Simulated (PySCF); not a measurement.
C2H11GeNOSi

The system: C2H11GeNOSi, a small molecule; neutral, singlet. The structure, one conformer, was relaxed in the gas phase by PBE0-D3(BJ)/def2-SVP. No frequency run checks that it is a minimum.

SMILES: [CH3][Ge]([CH3])([OH])[NH][SiH3]

Coordinates in Å:
```
Ge1     0.483   -0.471   -0.153
N2     -0.524    1.000   -0.615
Si3    -1.030    2.314    0.397
C4      0.093   -1.066    1.644
C5      0.209   -1.805   -1.539
O6      2.207    0.005   -0.091
H7     -0.913    0.965   -1.552
H8     -0.094    2.393    1.558
H9     -0.994    3.607   -0.357
H10    -2.421    2.167    0.942
H11    -0.940   -1.433    1.722
H12     0.783   -1.873    1.929
H13     0.231   -0.234    2.350
H14     0.458   -1.395   -2.529
H15     0.858   -2.674   -1.356
H16    -0.837   -2.144   -1.553
H17     2.421    0.647   -0.775
```

Shieldings: GIAO PBE0/pcSseg-1. Shifts are against computed references at the same level: C TMS (σ 184.4 ppm), H TMS (σ 31.27 ppm), Si TMS (σ 352.0 ppm). Core levels by delta-SCF with SCAN, pcX-2 on the ionised atom and pcseg-1 elsewhere, spin-free X2C (2p3/2 is the spin-free 2p value less a third of a first-order spin-orbit splitting); from the vacuum level, for chosen atoms.

Q: Give the NMR and core-level values of the distinct atoms.

A: 
```
      atoms          bonded to  σ (ppm)  δ (ppm)  core level (eV)
        Ge1    2 C + 1 N + 1 O   1233.6        -                -
         N2  1 Ge + 1 Si + 1 H    243.7        -        1s 403.80
        Si3          1 N + 3 H    408.6    -56.6     2p3/2 106.78
         C4         1 Ge + 3 H    186.1     -1.7        1s 290.20
         C5         1 Ge + 3 H    183.0      1.4        1s 290.27
         O6         1 Ge + 1 H    283.4        -        1s 537.35
         H7                1 N    31.62    -0.35                -
  H8 H9 H10               1 Si    26.54     4.72                -
H11 H12 H13                1 C    30.83     0.44                -
H14 H15 H16                1 C    31.00     0.26                -
        H17                1 O    31.30    -0.03                -
```

Values are those of this one static structure, with the three H of a rotating XH3 group averaged; atoms that internal rotation interchanges would show their mean in an NMR spectrum.

Q: By CAM-B3LYP/def2-SVPD (TDDFT singlets, Tamm-Dancoff triplets, ionisation by delta-SCF), where does absorption start, and what does vertical ionisation take?

A: The lowest singlet lies at 6.23 eV (f 0.023), the strongest of the first 6 at 7.18 eV (f 0.075), the lowest triplet at 5.89 eV; vertical ionisation takes 9.35 eV.

Shieldings and excitations lack spin-orbit coupling, which matters at and next to atoms heavier than Zn.

Time and hardware: 3 timed runs behind this (inputs of 17 atoms) took 35 s to 4.5 min of wall time each, on one thread of Arm Neoverse V1. Of these: PBE0/pcSseg-1 NMR shielding, 35 s; TDDFT CAM-B3LYP/def2-SVPD, 4.5 min. This isn't a like-for-like benchmark. The hosts were shared, so the times are rough.
